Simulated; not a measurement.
Values are calculated unless marked as measured or tabulated.
Es III, 97 electrons, occupied as [Rn] 5f11 (the NIST ground configuration).

Level of theory: Dirac Kohn-Sham, PBE, spin-unpolarised, spherical densities, point nucleus; open shells are shared between the two j in proportion to 2j + 1; speed of light set to 205.554 atomic units (1.5 times the physical value, a model run) (a radial shooting solver on a logarithmic mesh with Libxc functionals).

Energy parts (eV):
| part | energy |
|---|---|
| total | -865826.78 |
| kinetic | 943680.85 |
| electron-nucleus | -2124863.91 |
| Hartree | 329284.47 |
| exchange-correlation | -13928.19 |

Orbitals (lengths in bohr, moments of r in powers of bohr; <r^-3> diverges for s and p1/2; r(90%) holds 90 % of the orbital's charge):
\begin{tabular}{lrrrrrr}
orbital & occ. & eigenvalue (eV) & <r^2> & r(90%) & <r^-3> & small-component weight \\ \hline
1s1/2 & 2 & -124947.1 & 0.0002685 & 0.0254 & - & 6.11e-02 \\
2s1/2 & 2 & -22768.97 & 0.004016 & 0.0904 & - & 1.41e-02 \\
2p1/2 & 2 & -22054.90 & 0.002862 & 0.0793 & - & 1.42e-02 \\
2p3/2 & 4 & -20120.10 & 0.003369 & 0.0852 & 39720 & 1.31e-02 \\
3s1/2 & 2 & -5888.789 & 0.02471 & 0.215 & - & 4.95e-03 \\
3p1/2 & 2 & -5545.486 & 0.02230 & 0.207 & - & 4.93e-03 \\
3p3/2 & 4 & -5096.643 & 0.02484 & 0.218 & 9577 & 4.63e-03 \\
3d3/2 & 4 & -4499.963 & 0.01857 & 0.195 & 1742 & 4.59e-03 \\
3d5/2 & 6 & -4390.164 & 0.01927 & 0.198 & 1527 & 4.50e-03 \\
4s1/2 & 2 & -1556.663 & 0.1099 & 0.445 & - & 1.84e-03 \\
4p1/2 & 2 & -1395.654 & 0.1092 & 0.447 & - & 1.79e-03 \\
4p3/2 & 4 & -1275.101 & 0.1199 & 0.468 & 2594 & 1.67e-03 \\
4d3/2 & 4 & -993.8298 & 0.1169 & 0.470 & 443.1 & 1.58e-03 \\
4d5/2 & 6 & -966.6266 & 0.1203 & 0.477 & 383.4 & 1.55e-03 \\
4f5/2 & 6 & -583.4336 & 0.1087 & 0.469 & 101.2 & 1.40e-03 \\
4f7/2 & 8 & -575.4331 & 0.1103 & 0.472 & 97.82 & 1.39e-03 \\
5s1/2 & 2 & -354.6249 & 0.4486 & 0.892 & - & 6.24e-04 \\
5p1/2 & 2 & -289.0912 & 0.4819 & 0.930 & - & 5.81e-04 \\
5p3/2 & 4 & -258.4067 & 0.5305 & 0.976 & 658.7 & 5.36e-04 \\
5d3/2 & 4 & -150.7346 & 0.6428 & 1.09 & 95.86 & 4.43e-04 \\
5d5/2 & 6 & -144.9229 & 0.6636 & 1.11 & 82.23 & 4.31e-04 \\
5f5/2 & 4.71429 & -23.1029 & 1.419 & 1.72 & 11.71 & 2.34e-04 \\
5f7/2 & 6.28571 & -22.2159 & 1.465 & 1.75 & 11.15 & 2.29e-04 \\
6s1/2 & 2 & -58.1515 & 2.294 & 2.04 & - & 1.37e-04 \\
6p1/2 & 2 & -39.9196 & 2.925 & 2.33 & - & 1.07e-04 \\
6p3/2 & 4 & -35.4864 & 3.331 & 2.49 & 92.63 & 9.31e-05 \\
\end{tabular}

The highest occupied level is 5f7/2 at -22.216 eV. The density falls to 0.001 e/bohr^3 at r = 3.54 bohr.

Run time: the run behind this took 0.23 s of wall time on one thread (processor not recorded).
